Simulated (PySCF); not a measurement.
PySCF input (M06-2X/def2-TZVPD):

```python
from pyscf import gto, scf, dft

mol = gto.M(
    atom='''
    B    -0.00000000   -0.00000000   -0.20072794
    H     0.00000000    0.00000000    1.00363971
    ''',
    basis='def2-tzvpd',
    charge=1,
    spin=1,
    symmetry='C2v',
    verbose=4,
)

mf = dft.UKS(mol, xc='m062x').density_fit(auxbasis='def2-universal-jkfit')
mf.grids.level = 4
mf.conv_tol = 1e-9
mf.max_cycle = 100
mf.max_memory = 1500
mf.kernel()
if not mf.converged:
    mf = mf.newton()
    mf.kernel(mf.make_rdm1())
mf.analyze()
```

End of the output:

```
Extra cycle  E= -24.9320496185299  delta_E= -2.64e-12  |g|= 9.61e-07  |ddm|= 5.52e-06
converged SCF energy = -24.9320496185299  <S^2> = 0.75145995  2S+1 = 2.0014594
**** SCF Summaries ****
Total Energy =                         -24.932049618529859
Nuclear Repulsion Energy =               2.196908937731763
One-electron Energy =                  -35.069721984160601
Two-electron Energy =                    7.940763427898979
Two-electron Coulomb Energy =           11.972024927414402
DFT Exchange-Correlation Energy =       -4.031261499515423
HOMO-LUMO gap [eV] =                     6.209254056092884
Wave-function symmetry = A1
alpha occupancy for each irrep:     A1   A2   B1   B2
                                     3    0    0    0
beta  occupancy for each irrep:     A1   A2   B1   B2
                                     2    0    0    0
**** MO energy ****
alpha MO #1 (A1 #1), energy= -7.56725509402935 occ= 1
alpha MO #2 (A1 #2), energy= -0.913716466668101 occ= 1
alpha MO #3 (A1 #3), energy= -0.702244761284298 occ= 1
alpha MO #4 (B1 #1), energy= -0.375749340748833 occ= 0
alpha MO #5 (B2 #1), energy= -0.375749340748833 occ= 0
alpha MO #6 (A1 #4), energy= -0.158231832859503 occ= 0
alpha MO #7 (A1 #5), energy= -0.10665617409704 occ= 0
alpha MO #8 (A1 #6), energy= -0.0862777101730146 occ= 0
alpha MO #9 (B1 #2), energy= -0.0728754617494382 occ= 0
alpha MO #10 (B2 #2), energy= -0.0728754617494376 occ= 0
alpha MO #11 (A2 #1), energy= -0.0558004726172596 occ= 0
alpha MO #12 (A1 #7), energy= -0.0558003855273785 occ= 0
alpha MO #13 (B1 #3), energy= -0.0529602266839091 occ= 0
alpha MO #14 (B2 #3), energy= -0.0529602266839091 occ= 0
alpha MO #15 (A1 #8), energy= 0.0209973233763634 occ= 0
alpha MO #16 (A1 #9), energy= 0.0505639663713513 occ= 0
alpha MO #17 (B1 #4), energy= 0.103648876551974 occ= 0
alpha MO #18 (B2 #4), energy= 0.103648876551974 occ= 0
alpha MO #19 (A1 #10), energy= 0.145955704516405 occ= 0
alpha MO #20 (A1 #11), energy= 0.261366838941743 occ= 0
alpha MO #21 (A2 #2), energy= 0.280558600371671 occ= 0
alpha MO #22 (A1 #12), energy= 0.280559761036155 occ= 0
alpha MO #23 (B1 #5), energy= 0.294964507124056 occ= 0
alpha MO #24 (B2 #5), energy= 0.294964507124057 occ= 0
alpha MO #25 (A1 #13), energy= 0.542629338870315 occ= 0
alpha MO #26 (A1 #14), energy= 0.582161565029951 occ= 0
alpha MO #27 (B1 #6), energy= 0.600993160431816 occ= 0
alpha MO #28 (B2 #6), energy= 0.600993160431816 occ= 0
alpha MO #29 (A1 #15), energy= 0.84396616831183 occ= 0
alpha MO #30 (B1 #7), energy= 1.3026436700591 occ= 0
alpha MO #31 (B2 #7), energy= 1.3026436700591 occ= 0
alpha MO #32 (A1 #16), energy= 1.35609939408932 occ= 0
alpha MO #33 (A2 #3), energy= 1.35610652251083 occ= 0
alpha MO #34 (B1 #8), energy= 1.36461264681549 occ= 0
alpha MO #35 (B2 #8), energy= 1.36461264681549 occ= 0
alpha MO #36 (A1 #17), energy= 1.43125712293663 occ= 0
alpha MO #37 (A2 #4), energy= 1.51948593162554 occ= 0
alpha MO #38 (A1 #18), energy= 1.51950080063309 occ= 0
alpha MO #39 (B1 #9), energy= 1.55667475649736 occ= 0
alpha MO #40 (B2 #9), energy= 1.55667475649736 occ= 0
alpha MO #41 (A1 #19), energy= 1.6679034571504 occ= 0
alpha MO #42 (B1 #10), energy= 2.03775235481902 occ= 0
alpha MO #43 (B2 #10), energy= 2.03775235481902 occ= 0
alpha MO #44 (A1 #20), energy= 2.61213060578909 occ= 0
alpha MO #45 (A1 #21), energy= 3.00220894107018 occ= 0
alpha MO #46 (A1 #22), energy= 13.2924412928576 occ= 0
beta  MO #1 (A1 #1), energy= -7.55508180745191 occ= 1
beta  MO #2 (A1 #2), energy= -0.876984866322493 occ= 1
beta  MO #3 (A1 #3), energy= -0.474058881611386 occ= 0
beta  MO #4 (B1 #1), energy= -0.362285765919047 occ= 0
beta  MO #5 (B2 #1), energy= -0.362285765919046 occ= 0
beta  MO #6 (A1 #4), energy= -0.150215115411754 occ= 0
beta  MO #7 (A1 #5), energy= -0.109440988786792 occ= 0
beta  MO #8 (A1 #6), energy= -0.0784382900510359 occ= 0
beta  MO #9 (B1 #2), energy= -0.0705364282186803 occ= 0
beta  MO #10 (B2 #2), energy= -0.0705364282186803 occ= 0
beta  MO #11 (A2 #1), energy= -0.0531328050369799 occ= 0
beta  MO #12 (A1 #7), energy= -0.0531326414821542 occ= 0
beta  MO #13 (B1 #3), energy= -0.0479458964932843 occ= 0
beta  MO #14 (B2 #3), energy= -0.0479458964932843 occ= 0
beta  MO #15 (A1 #8), energy= 0.0153543319466216 occ= 0
beta  MO #16 (A1 #9), energy= 0.0750546920002382 occ= 0
beta  MO #17 (B1 #4), energy= 0.117243503094575 occ= 0
beta  MO #18 (B2 #4), energy= 0.117243503094573 occ= 0
beta  MO #19 (A1 #10), energy= 0.142807381170758 occ= 0
beta  MO #20 (A1 #11), energy= 0.201630976361592 occ= 0
beta  MO #21 (B1 #5), energy= 0.220449140665303 occ= 0
beta  MO #22 (B2 #5), energy= 0.220449140665303 occ= 0
beta  MO #23 (A2 #2), energy= 0.248041694166629 occ= 0
beta  MO #24 (A1 #12), energy= 0.248041855309689 occ= 0
beta  MO #25 (A1 #13), energy= 0.445937016981492 occ= 0
beta  MO #26 (A1 #14), energy= 0.51566568958301 occ= 0
beta  MO #27 (B1 #6), energy= 0.55899448867036 occ= 0
beta  MO #28 (B2 #6), energy= 0.558994488670358 occ= 0
beta  MO #29 (A1 #15), energy= 0.818150383861612 occ= 0
beta  MO #30 (A2 #3), energy= 1.24260564456783 occ= 0
beta  MO #31 (A1 #16), energy= 1.2426060209032 occ= 0
beta  MO #32 (B1 #7), energy= 1.25636659364803 occ= 0
beta  MO #33 (B2 #7), energy= 1.25636659364802 occ= 0
beta  MO #34 (B1 #8), energy= 1.31510241887545 occ= 0
beta  MO #35 (B2 #8), energy= 1.31510241887545 occ= 0
beta  MO #36 (A1 #17), energy= 1.33290720052442 occ= 0
beta  MO #37 (B1 #9), energy= 1.44627785136314 occ= 0
beta  MO #38 (B2 #9), energy= 1.44627785136314 occ= 0
beta  MO #39 (A1 #18), energy= 1.48457424493676 occ= 0
beta  MO #40 (A2 #4), energy= 1.4845750911073 occ= 0
beta  MO #41 (A1 #19), energy= 1.50564640100583 occ= 0
beta  MO #42 (B1 #10), energy= 1.98522752169491 occ= 0
beta  MO #43 (B2 #10), energy= 1.98522752169491 occ= 0
beta  MO #44 (A1 #20), energy= 2.66372242887542 occ= 0
beta  MO #45 (A1 #21), energy= 3.17986530483698 occ= 0
beta  MO #46 (A1 #22), energy= 13.2919692098719 occ= 0
 ** Mulliken pop alpha/beta on meta-lowdin orthogonal AOs **
 ** Mulliken pop       alpha | beta **
pop of  0 B 1s        0.99998 | 0.99986
pop of  0 B 2s        0.83762 | 0.49045
pop of  0 B 3s        0.00724 | 0.00387
pop of  0 B 4s        0.00007 | 0.00006
pop of  0 B 5s        0.00001 | 0.00002
pop of  0 B 6s        0.00002 | 0.00001
pop of  0 B 2px       0.00000 | 0.00000
pop of  0 B 2py       0.00000 | 0.00000
pop of  0 B 2pz       0.67825 | 0.13008
pop of  0 B 3px       0.00000 | 0.00000
pop of  0 B 3py       0.00000 | 0.00000
pop of  0 B 3pz       0.01724 | 0.00532
pop of  0 B 4px       0.00000 | 0.00000
pop of  0 B 4py       0.00000 | 0.00000
pop of  0 B 4pz       0.00004 | 0.00004
pop of  0 B 3dxy      0.00000 | 0.00000
pop of  0 B 3dyz      0.00000 | 0.00000
pop of  0 B 3dz^2     0.00344 | 0.00221
pop of  0 B 3dxz      0.00000 | 0.00000
pop of  0 B 3dx2-y2    0.00000 | 0.00000
pop of  0 B 4dxy      0.00000 | 0.00000
pop of  0 B 4dyz      0.00000 | 0.00000
pop of  0 B 4dz^2     0.00003 | 0.00007
pop of  0 B 4dxz      0.00000 | 0.00000
pop of  0 B 4dx2-y2    0.00000 | 0.00000
pop of  0 B 5dxy      0.00000 | 0.00000
pop of  0 B 5dyz      0.00000 | 0.00000
pop of  0 B 5dz^2     0.00004 | 0.00003
pop of  0 B 5dxz      0.00000 | 0.00000
pop of  0 B 5dx2-y2    0.00000 | 0.00000
pop of  0 B 4f-3      0.00000 | 0.00000
pop of  0 B 4f-2      0.00000 | 0.00000
pop of  0 B 4f-1      0.00000 | 0.00000
pop of  0 B 4f+0      0.00041 | 0.00025
pop of  0 B 4f+1      0.00000 | 0.00000
pop of  0 B 4f+2      0.00000 | 0.00000
pop of  0 B 4f+3      0.00000 | 0.00000
pop of  1 H 1s        0.44061 | 0.35726
pop of  1 H 2s        0.01067 | 0.00748
pop of  1 H 3s        0.00156 | 0.00119
pop of  1 H 2px       0.00000 | 0.00000
pop of  1 H 2py       0.00000 | 0.00000
pop of  1 H 2pz       0.00260 | 0.00172
pop of  1 H 3px       0.00000 | 0.00000
pop of  1 H 3py       0.00000 | 0.00000
pop of  1 H 3pz       0.00018 | 0.00008
In total             3.00000 | 2.00000
 ** Mulliken atomic charges   ( Nelec_alpha | Nelec_beta ) **
charge of  0B =      0.82334  (     2.54439      1.63227 )
charge of  1H =      0.17666  (     0.45561      0.36773 )

WARN: System has nonzero charge 1; the dipole moment is origin-dependent.
Location of origin: [0. 0. 0.]

Dipole moment(X, Y, Z, Debye):  0.00000,  0.00000, -0.10889
```
